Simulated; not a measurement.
Problem. Coulomb parameter of the 4f shell of neutral thulium in the model configuration [Xe] 4f11.5 6s2 6p1.5, as a second difference U = [E(n + 0.5) + E(n - 0.5) - 2 E(n)] / (0.5)^2 with all orbitals relaxed. "Bare": the charge of the atom changes with n. "Screened": the 6p shell takes up the change at fixed total charge, which measures U(4f,4f) + U(6p,6p) - 2 U(4f,6p). Calculated with a radial shooting solver on a logarithmic mesh with Libxc functionals: scalar-relativistic Kohn-Sham, r2SCAN, spin-unpolarised, spherical densities, finite nucleus; meta-GGA in the generalised Kohn-Sham scheme; Fermi nuclear charge, rms radius 5.2256 fm. Estimate both.

Solution. U(bare) = 16.436 eV, U(screened by 6p) = 10.268 eV, against the Slater integral F0(4f,4f) = 34.613 eV with frozen orbitals. The step up makes a negative ion, whose loosely bound charge lowers the bare value.

Run times: 5 timed runs behind this needed 0.15 s of wall time each, on one thread (processor not recorded).
